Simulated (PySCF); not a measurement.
**`C[N+](C)([SiH3])C1CC1`, [C$_{5}$H$_{14}$NSi]+, charge +1**

Geometry:
```csv
atom,x (Å),y (Å),z (Å)
C1,-0.890,-0.659,1.392
N2,-0.515,-0.207,0.042
C3,-1.293,-0.970,-0.949
Si4,-0.989,1.623,-0.159
C5,0.905,-0.528,-0.160
C6,1.992,0.181,0.585
C7,1.845,0.377,-0.892
H8,-0.359,-0.079,2.143
H9,-0.631,-1.710,1.524
H10,-1.961,-0.547,1.548
H11,-1.169,-2.042,-0.788
H12,-0.953,-0.732,-1.954
H13,-2.352,-0.733,-0.866
H14,-2.359,1.607,0.338
H15,-0.060,2.345,0.696
H16,-0.879,1.838,-1.594
H17,1.042,-1.594,-0.304
H18,1.741,1.001,1.238
H19,2.816,-0.413,0.952
H20,2.566,-0.077,-1.553
H21,1.493,1.337,-1.240
```

Total charge +1.

Theory: PySCF 2.14.0, GIAO B3LYP/pcSseg-1 magnetisability, rotational g tensor and spin-rotation constants, non-relativistic, gas phase. Geometry: GFN2-xTB.

For an ion the centre-of-mass motion in the field is neglected.

Give the nuclear spin-rotation constants along the inertial axes (H = +C I·J) beside the isotropic shieldings.

Rotational constants 2.6814, 1.8666, 1.5907 GHz. A star marks the isotopologue with that one atom substituted, in its own axes.
```tsv
atom	isotope	Caa (kHz)	Cbb (kHz)	Ccc (kHz)	mean (kHz)	σ (ppm)
N2	14N	0.120	0.099	0.092	0.104	203.6
H8	1H	-0.288	-0.179	-0.040	-0.169	28.8
H9	1H	-0.305	0.021	-0.202	-0.162	28.8
H10	1H	0.047	-0.230	-0.201	-0.128	29.0
H11	1H	-0.328	0.039	-0.203	-0.164	28.8
H12	1H	-0.310	-0.179	-0.021	-0.170	28.5
H13	1H	0.053	-0.229	-0.201	-0.126	28.8
H14	1H	0.039	-0.197	-0.170	-0.109	27.3
H15	1H	-0.197	-0.157	-0.065	-0.140	27.3
H16	1H	-0.310	-0.168	0.016	-0.154	27.2
H17	1H	-0.310	-0.010	-0.189	-0.170	29.5
H18	1H	-0.289	-0.184	-0.084	-0.185	30.8
H19	1H	-0.104	-0.186	-0.175	-0.155	30.4
H20	1H	-0.155	-0.226	-0.109	-0.163	30.3
H21	1H	-0.260	-0.051	-0.213	-0.174	30.7
C1	13C*	0.564	0.380	0.264	0.402	130.9
Si4	29Si*	-1.786	-1.066	-1.051	-1.301	344.2
C5	13C*	0.325	0.443	0.335	0.367	133.8
C6	13C*	0.284	0.196	0.277	0.252	174.4
```
For the geometry as given, no vibrational averaging.

How do the rotational constants and the g tensor change when H8, H9, H10, H11, H12, H13, H14, H15, H16, H17, H18, H19, H20, H21 are replaced by deuterium?

Constants 2.1106, 1.5147, 1.3173 GHz; g 0.0092, 0.0058, 0.0062, against 0.0120, 0.0069, 0.0075 before.

The PySCF run behind this (21 atoms in its input) needed 42 s of wall time on one thread of Arm Neoverse V1, with a peak memory of 0.88 GiB. The host was shared, so the time is rough.
